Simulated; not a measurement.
The gallium ion Ga23+, configuration [He] 2s1 2p4 3s1 (not the ground configuration).

Calculated with a radial shooting solver on a logarithmic mesh with Libxc functionals: scalar-relativistic Kohn-Sham, Wu-Cohen GGA, spin-polarised, spherical densities, finite nucleus; open shells are filled with parallel spins first; Fermi nuclear charge, rms radius 3.9973 fm.

Energy parts (eV):
part                      energy
total                 -40271.347
kinetic                41104.730
electron-nucleus      -85363.622
Hartree                 5051.660
exchange-correlation   -1064.115

Orbitals (lengths in bohr, moments of r in powers of bohr; r(90%) holds 90 % of the orbital's charge):
| orbital | occ. | eigenvalue (eV) | r(90%) | <r> |
|---|---|---|---|---|
| 1s up | 1 | -11554.14 | 0.0866 | 0.04850 |
| 1s down | 1 | -11533.64 | 0.0865 | 0.04846 |
| 2s up | 1 | -2405.866 | 0.318 | 0.2071 |
| 2s down | 0 | -2368.033 | 0.319 | 0.2080 |
| 2p up | 3 | -2277.523 | 0.289 | 0.1789 |
| 2p down | 1 | -2237.950 | 0.290 | 0.1796 |
| 3s up | 1 | -972.2122 | 0.718 | 0.4965 |
| 3s down | 0 | -952.1470 | 0.722 | 0.4987 |
| 3p up | 0 | -931.1548 | 0.703 | 0.4768 |
| 3p down | 0 | -911.1871 | 0.707 | 0.4791 |
| 4s up | 0 | -519.8736 | 1.28 | 0.9134 |

The highest occupied level is 3s up at -972.21 eV. The configuration is held as typed, so some empty levels lie below it. Summed over all electrons, <r^2> = 0.4920 bohr^2, which gives a Langevin (diamagnetic) susceptibility term of -0.39 x 10^-6 cm^3/mol.

Time and hardware: the calculation behind this took 0.09 s (wall time) on one thread of Arm Neoverse V2. The host was shared with other jobs, which can slow a run.
